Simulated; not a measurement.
**Nudged elastic band run: CH6OZn**

input.yaml

```yaml
crystal:
  periodic: [false, false, false]
  atoms:
    - { symbol: Zn, position_ang: [0.550426, 0.126111, -0.186943] }
    - { symbol: O, position_ang: [0.0291, 0.938698, -1.689024] }
    - { symbol: C, position_ang: [1.126812, -0.862867, 1.36188] }
    - { symbol: H, position_ang: [-2.251636, 0.592245, -1.516873] }
    - { symbol: H, position_ang: [-3.00485, 0.530196, -1.390009] }
    - { symbol: H, position_ang: [-0.180242, 1.875245, -1.615605] }
    - { symbol: H, position_ang: [2.202691, -1.091049, 1.307954] }
    - { symbol: H, position_ang: [0.946973, -0.292831, 2.286696] }
    - { symbol: H, position_ang: [0.580826, -1.815949, 1.441922] }
magnetization:
  spin_polarized: true
basis:
  gaussian: { orbitals: def2-SVP }
hamiltonian:
  xc: pbe0
  dispersion: d4
neb:
  order_check: false
  images: 9
  f_tol: 0.05
  max_iterations: 60
  final_atoms:
    - { symbol: Zn, position_ang: [-0.9451907, -0.49879817, 0.06828789] }
    - { symbol: O, position_ang: [-0.37785613, 1.30516812, -1.12603952] }
    - { symbol: C, position_ang: [0.73637677, -0.72968747, 1.05727575] }
    - { symbol: H, position_ang: [-0.85477724, 1.45130223, -1.95098601] }
    - { symbol: H, position_ang: [-2.3871607, -0.67755676, -0.52364766] }
    - { symbol: H, position_ang: [0.55325428, 1.46917147, -1.31496034] }
    - { symbol: H, position_ang: [1.60232986, -0.82821591, 0.37843184] }
    - { symbol: H, position_ang: [0.94108857, 0.13454025, 1.71316324] }
    - { symbol: H, position_ang: [0.73203529, -1.62612477, 1.69847279] }
  initial_path:
    images:
      - { positions_ang: [[0.550426, 0.126111, -0.186943], [0.0291, 0.938698, -1.689024], [1.126812, -0.862867, 1.36188], [-2.251636, 0.592245, -1.516873], [-3.00485, 0.530196, -1.390009], [-0.180242, 1.875245, -1.615605], [2.202691, -1.091049, 1.307954], [0.946973, -0.292831, 2.286696], [0.580826, -1.815949, 1.441922]] }
      - { positions_ang: [[0.33765154, 0.06477105, -0.12285127], [-0.04286865, 0.98734588, -1.66709228], [1.08748698, -0.86858347, 1.35882987], [-2.11323853, 0.64595302, -1.50052855], [-2.83933444, 0.48775167, -1.29054958], [-0.13996399, 1.85050078, -1.74551975], [2.13893975, -0.98961974, 1.23327812], [0.92474, -0.33119239, 2.29851178], [0.64668734, -1.8471278, 1.43591965]] }
      - { positions_ang: [[0.12487709, 0.00343109, -0.05875953], [-0.1148373, 1.03599377, -1.64516056], [1.04816196, -0.87429995, 1.35577975], [-1.97484107, 0.69966105, -1.4841841], [-2.67381888, 0.44530734, -1.19109016], [-0.09968598, 1.82575656, -1.8754345], [2.07518849, -0.88819048, 1.15860224], [0.90250701, -0.36955378, 2.31032756], [0.71254868, -1.87830661, 1.42991731]] }
      - { positions_ang: [[-0.08789737, -0.05790886, 0.0053322], [-0.18680595, 1.08464165, -1.62322884], [1.00883694, -0.88001642, 1.35272962], [-1.8364436, 0.75336907, -1.46783965], [-2.50830332, 0.40286302, -1.09163074], [-0.05940797, 1.80101235, -2.00534925], [2.01143724, -0.78676122, 1.08392636], [0.88027401, -0.40791516, 2.32214334], [0.77841002, -1.90948541, 1.42391496]] }
      - { positions_ang: [[-0.30067183, -0.11924882, 0.06942393], [-0.25877459, 1.13328953, -1.60129712], [0.96951192, -0.88573289, 1.34967949], [-1.69804613, 0.80707709, -1.4514952], [-2.34278776, 0.36041869, -0.99217132], [-0.01912996, 1.77626813, -2.135264], [1.94768599, -0.68533196, 1.00925048], [0.85804102, -0.44627655, 2.33395913], [0.84427135, -1.94066422, 1.41791261]] }
      - { positions_ang: [[-0.51344629, -0.18058877, 0.13351566], [-0.33074324, 1.18193742, -1.5793654], [0.9301869, -0.89144937, 1.34662936], [-1.55964867, 0.86078511, -1.43515075], [-2.17727221, 0.31797436, -0.8927119], [0.02114804, 1.75152391, -2.26517875], [1.88393474, -0.5839027, 0.9345746], [0.83580802, -0.48463794, 2.34577491], [0.91013269, -1.97184302, 1.41191026]] }
      - { positions_ang: [[-0.59979517, -0.24423065, 0.12047011], [-0.34016582, 1.20658356, -1.48870022], [0.89142488, -0.85909699, 1.28875864], [-1.41867438, 0.97888854, -1.5383178], [-2.21924991, 0.11886814, -0.81889905], [0.12756929, 1.69505342, -2.07513507], [1.82761376, -0.63276534, 0.82334605], [0.85686413, -0.3608023, 2.21925257], [0.87451321, -1.90269937, 1.46922277]] }
      - { positions_ang: [[-0.68614405, -0.30787253, 0.10742456], [-0.3495884, 1.2312297, -1.39803505], [0.85266285, -0.82674461, 1.23088792], [-1.2777001, 1.09699196, -1.64148485], [-2.26122761, -0.08023809, -0.7450862], [0.23399054, 1.63858293, -1.88509139], [1.77129279, -0.68162798, 0.71211749], [0.87792024, -0.23696666, 2.09273024], [0.83889373, -1.83355572, 1.52653528]] }
      - { positions_ang: [[-0.77249293, -0.37151441, 0.094379], [-0.35901097, 1.25587584, -1.30736987], [0.81390082, -0.79439223, 1.1730172], [-1.13672581, 1.21509538, -1.7446519], [-2.30320531, -0.27934431, -0.67127335], [0.34041178, 1.58211245, -1.6950477], [1.71497181, -0.73049062, 0.60088894], [0.89897635, -0.11313102, 1.96620791], [0.80327425, -1.76441207, 1.58384778]] }
      - { positions_ang: [[-0.85884181, -0.43515629, 0.08133345], [-0.36843355, 1.28052198, -1.21670469], [0.7751388, -0.76203985, 1.11514647], [-0.99575153, 1.33319881, -1.84781896], [-2.34518301, -0.47845054, -0.59746051], [0.44683303, 1.52564196, -1.50500402], [1.65865084, -0.77935326, 0.48966039], [0.92003246, 0.01070461, 1.83968557], [0.76765477, -1.69526842, 1.64116029]] }
      - { positions_ang: [[-0.9451907, -0.49879817, 0.06828789], [-0.37785613, 1.30516812, -1.12603952], [0.73637677, -0.72968747, 1.05727575], [-0.85477724, 1.45130223, -1.95098601], [-2.3871607, -0.67755676, -0.52364766], [0.55325428, 1.46917147, -1.31496034], [1.60232986, -0.82821591, 0.37843184], [0.94108857, 0.13454025, 1.71316324], [0.73203529, -1.62612477, 1.69847279]] }
```

Command:

```bash
$ dft run input.yaml --threads 2 --pin off --max-ram 3072MiB --backend cpu --events-out ev --progress --plain --runs-dir out
```

Output, in part (warnings, iteration lines, the closing report on the highest movable image, with atoms numbered from 0):

```
NEB end point (image 0): max|allowed force component| = 1.747e-2 eV/Å (the criterion of neb.relax_end_points is 1.000e-2)
NEB end point (image 10): max|allowed force component| = 2.909e-3 eV/Å (the criterion of neb.relax_end_points is 1.000e-2)
NEB iter   1: max|band force component| = 1.301e1 eV/Å  barrier→ = 1.8669 eV  barrier← = 1.9963 eV  Δτ_max = 0.2000 Å  (298 SCF iters)
NEB iter   2: max|band force component| = 1.874e0 eV/Å  barrier→ = 0.9362 eV  barrier← = 1.0656 eV  Δτ_max = 0.2000 Å  (270 SCF iters)
NEB iter   3: max|band force component| = 1.424e0 eV/Å  barrier→ = 0.8566 eV  barrier← = 0.9860 eV  Δτ_max = 0.1962 Å  (268 SCF iters)
NEB iter   4: max|band force component| = 1.659e0 eV/Å  barrier→ = 0.7090 eV  barrier← = 0.8384 eV  Δτ_max = 0.1009 Å  (273 SCF iters)
NEB iter   5: max|band force component| = 1.318e0 eV/Å  barrier→ = 0.6783 eV  barrier← = 0.8077 eV  Δτ_max = 0.1011 Å  (271 SCF iters)
NEB iter   6: max|band force component| = 5.688e-1 eV/Å  barrier→ = 0.6900 eV  barrier← = 0.8194 eV  Δτ_max = 0.1805 Å  (266 SCF iters)
NEB iter   7: max|band force component| = 6.677e-1 eV/Å  barrier→ = 0.5983 eV  barrier← = 0.7277 eV  Δτ_max = 0.1012 Å  (276 SCF iters)
NEB iter   8: max|band force component| = 1.039e0 eV/Å  barrier→ = 0.5985 eV  barrier← = 0.7279 eV  CI = image 5  Δτ_max = 0.1012 Å  (264 SCF iters)
NEB iter   9: max|band force component| = 9.005e-1 eV/Å  barrier→ = 0.7771 eV  barrier← = 0.9065 eV  CI = image 5  Δτ_max = 0.2000 Å  (268 SCF iters)
NEB iter  10: max|band force component| = 7.534e-1 eV/Å  barrier→ = 0.8952 eV  barrier← = 1.0246 eV  CI = image 5  Δτ_max = 0.1025 Å  (261 SCF iters)
NEB iter  11: max|band force component| = 3.968e-1 eV/Å  barrier→ = 0.8642 eV  barrier← = 0.9936 eV  CI = image 5  Δτ_max = 0.0888 Å  (267 SCF iters)
NEB iter  12: max|band force component| = 2.820e-1 eV/Å  barrier→ = 0.8220 eV  barrier← = 0.9514 eV  CI = image 5  Δτ_max = 0.0709 Å  (260 SCF iters)
NEB iter  13: max|band force component| = 8.666e-2 eV/Å  barrier→ = 0.8099 eV  barrier← = 0.9393 eV  CI = image 5  Δτ_max = 0.0820 Å  (271 SCF iters)
NEB iter  14: max|band force component| = 1.021e-1 eV/Å  barrier→ = 0.8016 eV  barrier← = 0.9310 eV  CI = image 5  Δτ_max = 0.0404 Å  (273 SCF iters)
NEB iter  15: max|band force component| = 6.065e-2 eV/Å  barrier→ = 0.8001 eV  barrier← = 0.9295 eV  CI = image 5  Δτ_max = 0.0403 Å  (249 SCF iters)
NEB iter  16: max|band force component| = 4.618e-2 eV/Å  barrier→ = 0.7995 eV  barrier← = 0.9289 eV  CI = image 5  Δτ_max = 0.0000 Å  (486 SCF iters)
Total energy: -51580.76611272 eV, -1895.5581919436 hartree
Atom 0 at    -0.172149    -0.036972    -0.192984 Å, force     0.034711    -0.004243     0.036517 eV/Å
Atom 1 at    -0.340339     1.090776    -1.784084 Å, force     0.024769    -0.019360    -0.004963 eV/Å
Atom 2 at     0.878798    -0.822467     1.244368 Å, force    -0.026640     0.008298    -0.028393 eV/Å
Atom 3 at    -1.471105     0.639672    -1.357163 Å, force    -0.019860     0.006469     0.008763 eV/Å
Atom 4 at    -1.993976     0.023812    -0.765125 Å, force    -0.003674     0.004116    -0.012209 eV/Å
Atom 5 at    -0.174206     2.041325    -1.756256 Å, force    -0.015850     0.004092     0.000578 eV/Å
Atom 6 at     1.923980    -0.972153     0.932182 Å, force     0.004301    -0.000033    -0.000688 eV/Å
Atom 7 at     0.880904    -0.166857     2.129718 Å, force     0.000732    -0.002283     0.001961 eV/Å
Atom 8 at     0.468193    -1.797338     1.549342 Å, force     0.001513     0.002944    -0.001566 eV/Å
Dipole moment:     0.119598     0.254334     0.130922 e Å
```

It converged. A vibrational analysis at the climbing image gives one clearly imaginary mode, 1086i cm⁻¹: a first-order saddle point. The orbitals were unrestricted but ended closed-shell.

Final band (atoms are numbered from 1 in the order of the input):

| image | path coordinate (Å) | energy (eV) | H4–H5 (Å) | Zn1–H5 (Å) | O2–H4 (Å) |
| --- | --- | --- | --- | --- | --- |
| 0 | 0.00 | 0.00 | 0.77 | 3.78 | 2.31 |
| 1 | 0.49 | 0.00 | 0.77 | 3.56 | 2.34 |
| 2 | 0.98 | 0.02 | 0.77 | 3.27 | 2.32 |
| 3 | 1.47 | 0.09 | 0.77 | 2.76 | 2.08 |
| 4 | 1.97 | 0.36 | 0.80 | 2.28 | 1.74 |
| 5 | 2.46 | 0.80 | 1.00 | 1.91 | 1.29 |
| 6 | 3.04 | 0.14 | 1.57 | 1.64 | 0.99 |
| 7 | 3.62 | -0.05 | 2.04 | 1.59 | 0.97 |
| 8 | 4.20 | -0.10 | 2.47 | 1.58 | 0.97 |
| 9 | 4.78 | -0.12 | 2.90 | 1.57 | 0.96 |
| 10 | 5.36 | -0.13 | 2.99 | 1.57 | 0.96 |

Time of the run: 3.1 min on 2 threads of AMD EPYC 9R45 96-Core Processor (Zen 5), with other jobs on the host, peak memory 0.27 GiB.
